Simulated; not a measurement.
Reactions of ClFGe (`[F][Ge][Cl]`).

Gas-phase electronic energies from the program, PBE0-D4/def2-TZVP geometries. CCSD(T)/CBS is the MP2 limit (def2-TZVPP, def2-QZVPP) plus CCSD(T) − MP2 in def2-TZVPP, frozen cores. This one scheme is used for every species. DFT in def2-TZVPP. For Ge, V outer-core shells are correlated without core-valence functions, which leaves a few kJ/mol of doubt a bond. Scalar relativity is left out up to krypton. Each species was taken in one conformer, which may not be the lowest.

```tsv
reaction	r2SCAN-D4 (kJ/mol)	CCSD(T)/CBS(def2) (kJ/mol)
`[F][Ge][Cl]` + `[OH][GeH]([F])[SH]` → `[SH][Ge][Cl]` + `[OH][GeH]([F])[F]`	-5	-5
`[F][Ge][Cl]` + `[SH][GeH2][Cl]` → `[F][Ge][SH]` + `[Cl][GeH2][Cl]`	3	5
`[F][Ge][Cl]` + `C[CH]([AlH2])CO` → `[OH][Ge][F]` + `C[CH]([AlH2])CCl`	-5	-9
`[F][Ge][Cl]` + `C[CH2][GeH2][Cl]` → `C[CH2][Ge][F]` + `[Cl][GeH2][Cl]`	78	75
`[F][Ge][Cl]` + `[NH]=[V]([NH2])([NH2])[F]` → `[NH2][Ge][Cl]` + `[NH]=[V]([NH2])([F])[F]`	-42	-31
`[F][Ge][Cl]` + H₂S → `[SH][Ge][Cl]` + H–F	20	14
`[F][Ge][Cl]` + `CC(C)O[SiH]` → `CC(C)[O][Ge][Cl]` + `F[SiH]`	11	3
`[F][Ge][Cl]` + `CO[SiH](Cl)O[SiH3]` → `[F][Ge][O][SiH3]` + `CO[SiH](Cl)Cl`	40	38
`[F][Ge][Cl]` + `CC(C)CF` → `C[CH](C)[Ge][F]` + `FCCl`	197	190
`[F][Ge][Cl]` + HCl → `[Cl][Ge][Cl]` + H–F	-4	-9
```

Largest T1 diagnostic: 0.031, for `[NH]=[V]([NH2])([NH2])[F]`, so its coupled-cluster energy is less sure.

Wall times of runs on species here (2 to 14 atoms): PBE0-D4/def2-TZVPP single point (28 runs), 0.15 to 11 s each on 2 to 4 threads, plus one NVIDIA H100 GPU for 2 of the runs; PBE0-D4/def2-TZVP vibrational analysis (24 runs), 1.2 s to 3.3 min each on 2 to 4 threads. They ran on various AMD EPYC, Arm Neoverse and Intel Xeon processors (where recorded). Some hosts and some GPUs were shared with other jobs. The program was a development build.
